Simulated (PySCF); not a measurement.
Ligand series L-Cu-X. All species are isolated molecules in the gas phase. One relaxed conformer stands for each flexible species; it need not be the lowest. Multiplicities are imposed; where one is given, others were not computed.

All values below come from B3LYP-D3(BJ)/def2-TZVP // TPSS-D3(BJ)/def2-SVP run with PySCF 2.14.0. All candidates: neutral, multiplicity 1. B3LYP has the VWN-RPA correlation part, as in Gaussian. 

The LUMO is -1.14 eV and the HOMO–LUMO gap comes out as 5.04 eV. The HOMO comes out as -6.18 eV.

### Question
Name which member has these values.
A. [Cu(NH3)(F)]
B. [Cu(CNH)(CN)]
C. [Cu(CNH)(CH3)]
D. [Cu(CNH)(H)]

### Answer
A, [Cu(NH3)(F)]. The others give [Cu(CNH)(CH3)]: -1.48 eV, 4.32 eV, -5.79 eV; [Cu(CNH)(H)]: -1.63 eV, 4.55 eV, -6.18 eV; [Cu(CNH)(CN)]: -2.36 eV, 5.37 eV, -7.73 eV
